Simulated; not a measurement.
Results of a calculation; reference values are marked as such.
Trend from Hf2+ to Rn2+: ionisation energy by Delta-SCF between NIST ground configurations, and size. Code: a radial shooting solver on a logarithmic mesh with Libxc functionals. Model: Dirac Kohn-Sham, LDA (Slater exchange, Perdew-Wang correlation), spin-unpolarised, spherical densities, finite nucleus; open shells fill j = l - 1/2 first; Fermi nuclear charge, rms radius of each element as measured or else 0.836 A^(1/3) + 0.57 fm.

\begin{tabular}{lrrrrrr}
species & configuration & IE (eV) & NIST (eV) & kind & outermost & <r> outermost (bohr) \\ \hline
Hf2+ & [Xe] 4f14 5d2 & 22.367 & 22.55 & theory & 5d3/2 & 2.08 \\
Ta2+ & [Xe] 4f14 5d3 & 24.190 & 23 & theory & 5d3/2 & 1.96 \\
W2+ & [Xe] 4f14 5d4 & 25.970 & 26.0 & semi-emp. & 5d3/2 & 1.85 \\
Re2+ & [Xe] 4f14 5d5 & 26.740 & 27 & theory & 5d5/2 & 1.82 \\
Os2+ & [Xe] 4f14 5d6 & 28.432 & 25 & theory & 5d5/2 & 1.73 \\
Ir2+ & [Xe] 4f14 5d7 & 30.097 & 28 & theory & 5d5/2 & 1.65 \\
Pt2+ & [Xe] 4f14 5d8 & 31.743 & 29 & theory & 5d5/2 & 1.58 \\
Au2+ & [Xe] 4f14 5d9 & 33.372 & 30 & theory & 5d5/2 & 1.52 \\
Hg2+ & [Xe] 4f14 5d10 & 34.989 & 34.49 & exp. & 5d5/2 & 1.47 \\
Tl2+ & [Xe] 4f14 5d10 6s1 & 30.580 & 29.852 & exp. & 6s1/2 & 2.26 \\
Pb2+ & [Hg] & 32.853 & 31.937 & exp. & 6s1/2 & 2.17 \\
Bi2+ & [Hg] 6p1 & 25.771 & 25.571 & exp. & 6p1/2 & 2.43 \\
Po2+ & [Hg] 6p2 & 27.968 & 27 & semi-emp. & 6p1/2 & 2.31 \\
At2+ & [Hg] 6p3 & 26.376 & 26.58 & semi-emp. & 6p3/2 & 2.44 \\
Rn2+ & [Hg] 6p4 & 28.385 & 29 & semi-emp. & 6p3/2 & 2.32 \\
\end{tabular}

Reference values: NIST Atomic Spectra Database (exp. = measured, semi-emp. = semi-empirical, theory = theoretical value adopted there). Spin polarisation and multiplet splitting are left out, so open shells lie too high by an amount that depends on their filling.

Beside tabulated values, note that spin-unpolarised runs miss the spin-polarisation part of the exchange energy of open shells.

Time and hardware: 30 timed runs behind this needed 0.25 to 0.3 s of wall time each (median 0.28 s), on one thread (processor not recorded).
